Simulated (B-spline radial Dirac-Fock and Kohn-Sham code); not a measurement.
Model: Dirac-Fock (average of configuration) total-energy differences with a finite nucleus, the Breit interaction including its frequency dependence, and self-energy and vacuum-polarisation corrections. Program: a radial atomic solver. The model has no electron correlation.

Q: Identify the element and charge state from the binding energies below (tabulated ground configuration; the least bound level is included).

```tsv
level	binding energy (eV)
3d5/2	2312.7
4p1/2	703.0
4d3/2	398.0
4f7/2	114.5
5p3/2	82.97
5d5/2	22.70
6s	17.09
```

A: Hg⁺: Z = 80 with 79 electrons, [Xe] 4f14 5d10 6s1.

Q: An atom or ion in its tabulated ground configuration has these computed binding energies (the last is its least bound level). Which is it?

| level | binding energy (eV) |
| --- | --- |
| 1s | 153420.1 |
| 2p1/2 | 32461.6 |
| 2p3/2 | 26041.6 |
| 3s | 11696.2 |
| 3p1/2 | 11270.0 |
| 3d5/2 | 8750.0 |
| 4p3/2 | 4851.5 |

A: No⁶⁶⁺: Z = 102 with 36 electrons, [Ar] 3d10 4s2 4p6. The hydrogen-like estimate √(E/Ry) = 106.2 for the K level lies 4.2 above Z (screening lowers it, relativity raises it); the outermost level, at 4851.5 eV, fixes the charge.
